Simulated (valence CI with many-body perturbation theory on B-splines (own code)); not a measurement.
Values are calculated unless marked as measured or tabulated.
## Level structure of Rg LXXIX

Method: valence CI with perturbative core correlation (CI+MBPT): five valence electrons over a frozen Dirac-Fock core [Ar] 3d10, a basis of 11 s, 11 p, 10 d, 8 f, 5 g, 2 h functions for each j, with the one-electron correlation potential Σ1 (screened to all orders), the two-electron term Σ2, the three-electron term Σ3, Breit, model QED; selected single and double excitations, second order for the rest, scaled by the run's own slope (own B-spline code, finite nucleus).

The last digits are not significant, and no measured levels were compared; by estimate large intervals hold to a few tenths of a per cent, small ones and those within an open d or f shell to about a per cent. Among the levels kept, up to 2300 cm⁻¹ of a level comes from second order outside the variational space, and about a tenth of that is noise between levels of different J, which matters for small intervals. The start configuration was taken from a lighter ion of the sequence.

Levels 136 to 180 of 180, with energies above the lowest level, (4s^2 4p1/2^2 4p3/2) J=3/2. "Leading %" is the weight of the configuration and term that name the level; weights of strongly mixed levels are sums over their largest components and can fall short. In the jj column 3d3/2^4 stands for four electrons in 3d with j = 3/2.

```csv
No.,Configuration,Term,J,E (eV),Leading %,g,Second component,Leading jj
136,4s²4p4d4f,⁴F,5/2,2145.9,32,0.940,14 % 4s²4p4d4f ⁴G,4s^2 4p1/2 4d5/2 4f5/2 (98 %)
137,4s²4p4d4f,⁴D,3/2,2150.2,32,0.901,30 % 4s²4p4d4f ⁴F,4s^2 4p1/2 4d5/2 4f5/2 (98 %)
138,4s²4p4d4f,⁴D,1/2,2154.4,74,0.209,20 % 4s²4p4d4f ²P,4s^2 4p1/2 4d5/2 4f5/2 (99 %)
139,4s²4p4d4f,²I,11/2,2154.6,39,0.999,20 % 4s²4p4d4f ⁴I,4s^2 4p1/2 4d5/2 4f5/2 (96 %)
140,4s²4p4d4f,²F,7/2,2155.7,30,1.049,18 % 4s²4p4d4f ²G,4s^2 4p1/2 4d5/2 4f5/2 (97 %)
141,4s²4p4d4f,²D,5/2,2158.5,27,1.071,20 % 4s²4p4d4f ²F,4s^2 4p1/2 4d5/2 4f5/2 (98 %)
142,4s²4p4d4f,²G,9/2,2163.8,39,1.074,13 % 4s²4p4d4f ⁴G,4s^2 4p1/2 4d5/2 4f5/2 (94 %)
143,4s²4p4d4f,⁴D,3/2,2164.5,26,1.080,20 % 4s²4p4d4f ²D,4s^2 4p1/2 4d5/2 4f5/2 (98 %)
144,4s4p²4d4f,⁴H°,7/2,2165.1,44,0.684,24 % 4s4p²4d4f ⁶I°,4s 4p1/2^2 4d3/2 4f5/2 (100 %)
145,4s²4p4d4f,⁴P,1/2,2168.6,39,1.615,22 % 4s²4p4d4f ²S,4s^2 4p1/2 4d5/2 4f5/2 (98 %)
146,4s4p²4d4f,⁴F°,3/2,2174.9,40,0.574,18 % 4s4p²4d4f ⁶G°,4s 4p1/2^2 4d3/2 4f5/2 (99 %)
147,4s4p²4d4f,⁴H°,9/2,2175.4,23,0.964,12 % 4s4p²4d4f ⁴I°,4s 4p1/2^2 4d3/2 4f5/2 (98 %)
148,4s4p²4d4f,⁴F°,5/2,2178.4,21,1.039,9 % 4s4p²4d4f ²D°,4s 4p1/2^2 4d3/2 4f5/2 (98 %)
149,4s4p²4d4f,⁴G°,5/2,2188.5,40,0.677,16 % 4s4p²4d4f ⁶H°,4s 4p1/2^2 4d3/2 4f5/2 (99 %)
150,4s²4p4d4f,⁴G,11/2,2190.2,58,1.193,16 % 4s²4p4d4f ⁴H,4s^2 4p1/2 4d5/2 4f7/2 (99 %)
151,4s²4p4d4f,⁴D,7/2,2193.3,36,1.212,11 % 4s²4p4d4f ²F,4s^2 4p1/2 4d5/2 4f7/2 (99 %)
152,4s4p²4d4f,⁴G°,7/2,2193.6,22,1.000,9 % 4s4p²4d4f ²G°,4s 4p1/2^2 4d3/2 4f5/2 (97 %)
153,4s²4p4d4f,²I,13/2,2195.3,42,1.117,30 % 4s²4p4d4f ⁴I,4s^2 4p1/2 4d5/2 4f7/2 (100 %)
154,4s²4p4d4f,²G,9/2,2196.4,35,1.100,20 % 4s²4p4d4f ⁴G,4s^2 4p1/2 4d5/2 4f7/2 (99 %)
155,4s4p²4d4f,⁴D°,3/2,2201.2,21,1.288,14 % 4s4p²4d4f ⁴P°,4s 4p1/2^2 4d3/2 4f5/2 (98 %)
156,4s4p²4d4f,⁴D°,1/2,2202.3,42,0.483,11 % 4s4p²4d4f ²P°,4s 4p1/2^2 4d3/2 4f5/2 (99 %)
157,4s²4p4d4f,²P,3/2,2206.4,29,1.272,13 % 4s²4p4d4f ²D,4s^2 4p1/2 4d5/2 4f7/2 (98 %)
158,4s²4p4d4f,²F,5/2,2207.4,38,1.064,10 % 4s²4p4d4f ⁴D,4s^2 4p1/2 4d5/2 4f7/2 (98 %)
159,4s²4p4d4f,⁴F,9/2,2214.9,39,1.175,24 % 4s²4p4d4f ²G,4s^2 4p1/2 4d5/2 4f7/2 (95 %)
160,4s²4p4d4f,²G,7/2,2215.3,36,1.064,16 % 4s²4p4d4f ²F,4s^2 4p1/2 4d5/2 4f7/2 (99 %)
161,4s²4p4d4f,²D,5/2,2215.4,33,1.206,23 % 4s²4p4d4f ²F,4s^2 4p1/2 4d5/2 4f7/2 (98 %)
162,4s²4p4d4f,²H,11/2,2215.6,37,1.089,18 % 4s²4p4d4f ⁴H,4s^2 4p1/2 4d5/2 4f7/2 (98 %)
163,4s²4p4d4f,²D,3/2,2227.3,57,0.910,7 % 4s²4p4d4f ²P,4s^2 4p1/2 4d5/2 4f7/2 (99 %)
164,4s²4p4d4f,²P,1/2,2228.5,46,1.182,17 % 4s²4p4d4f ²S,4s^2 4p1/2 4d5/2 4f7/2 (98 %)
165,4s4p²4d4f,⁴G°,9/2,2233.2,20,1.153,14 % 4s4p²4d4f ⁴F°,4s 4p1/2^2 4d3/2 4f7/2 (99 %)
166,4s4p²4d4f,⁴F°,7/2,2233.3,17,1.111,14 % 4s4p²4d4f ⁴G°,4s 4p1/2^2 4d3/2 4f7/2 (98 %)
167,4s4p²4d4f,⁴D°,5/2,2239.4,18,1.290,10 % 4s4p²4d4f ⁴P°,4s 4p1/2^2 4d3/2 4f7/2 (99 %)
168,4p⁵,²P°,3/2,2240.0,76,1.305,7 % 4s4p³4d ²P°,4p1/2^2 4p3/2^3 (76 %)
169,4s4p²4d4f,²F°,7/2,2243.5,19,1.101,9 % 4s4p²4d4f ²G°,4s 4p1/2^2 4d3/2 4f7/2 (99 %)
170,4s4p²4d4f,⁴H°,11/2,2244.3,24,1.123,10 % 4s4p²4d4f ⁴G°,4s 4p1/2^2 4d3/2 4f7/2 (97 %)
171,4s²4p²4d,²F,7/2,2246.1,50,1.238,39 % 4s²4p²4d ⁴D,4s^2 4p3/2^2 4d5/2 (99 %)
172,4s4p²4d4f,²H°,9/2,2247.5,28,0.950,17 % 4s4p²4d4f ⁴I°,4s 4p1/2^2 4d3/2 4f7/2 (97 %)
173,4s²4p²4d,⁴F,9/2,2247.5,65,1.243,34 % 4s²4p²4d ²G,4s^2 4p3/2^2 4d5/2 (99 %)
174,4s4p²4d4f,²F°,5/2,2250.2,20,1.160,9 % 4s4p²4d4f ²D°,4s 4p1/2^2 4d3/2 4f7/2 (98 %)
175,4s4p²4d4f,²D°,3/2,2255.3,22,1.129,9 % 4s4p²4d4f ²P°,4s 4p1/2^2 4d3/2 4f7/2 (98 %)
176,4s²4p²4d,²P,1/2,2257.2,62,1.091,22 % 4s²4p²4d ²S,4s^2 4p3/2^2 4d5/2 (98 %)
177,4s4p³4d,⁶D°,1/2,2268.6,48,2.203,19 % 4s4p³4d ⁴D°,4s 4p1/2 4p3/2^2 4d3/2 (99 %)
178,4s4p³4d,⁶D°,3/2,2269.7,34,1.294,22 % 4s4p³4d ⁴D°,4s 4p1/2 4p3/2^2 4d3/2 (86 %)
179,4s²4p²4d,²D,5/2,2270.5,73,1.198,18 % 4s²4p²4d ⁴D,4s^2 4p3/2^2 4d5/2 (99 %)
180,4s4p³4d,⁴F°,5/2,2272.1,36,1.206,26 % 4s4p³4d ⁶D°,4s 4p1/2 4p3/2^2 4d3/2 (98 %)
```

Time and hardware: a run of the calculation behind this took 4.9 min of wall time on one thread of Arm Neoverse V2. The host was shared with other jobs.
